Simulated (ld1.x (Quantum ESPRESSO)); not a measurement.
Ru (Z = 44): PAW pseudisation with PBEsol, scalar-relativistic reference atom.

ld1.x (Quantum ESPRESSO) 7.5 input, shortened:

```
&input
   title='Ru', zed=44., rel=1, dft='PBESOL', iswitch=3,
   config='[Kr] 4d7 5s1 5p0'
 /
 &inputp
   pseudotype=3, lpaw=.true., tm=.true., lloc=-1, rcloc=2.25,
   nlcc=.false.,
   which_augfun='BESSEL', rmatch_augfun=2.10
 /
6
5S  1  0   1.00   0.00  2.05  2.35  0.0
5S  1  0   0.00   4.70  2.05  2.35  0.0
5P  2  1   0.00   0.00  3.60  4.65  0.0
5P  2  1   0.00   0.30  3.60  4.65  0.0
4D  3  2   7.00   0.00  1.85  2.35  0.0
4D  3  2   0.00   0.05  1.85  2.35  0.0
 &test
   configts(1)='4d7 5s1 5p0'
 /
```

All-electron outer shells of the reference configuration (PBEsol, scalar-relativistic, ld1.x):

```csv
shell,level (eV),outermost node (bohr),outermost maximum (bohr)
4s,-76.31,0.48,0.92
4p,-46.38,0.49,0.98
4d,-5.22,0.48,1.21
5s,-4.27,1.24,2.73
5p,-0.87,1.41,3.87
```

Task: Does this generation succeed?

Result: No. ld1.x (Quantum ESPRESSO) 7.5 stopped with "new_paw_hamiltonian: negative rho": the pseudo-density turned negative during the self-consistent test, most likely because a state had been found with a wrong node count and its wave set to zero before. Before that it printed "Warning: n=1, l=0 expected 0 nodes, found 1".

Run time: the run behind this lasted 0.54 s of wall time on one thread (processor not recorded).
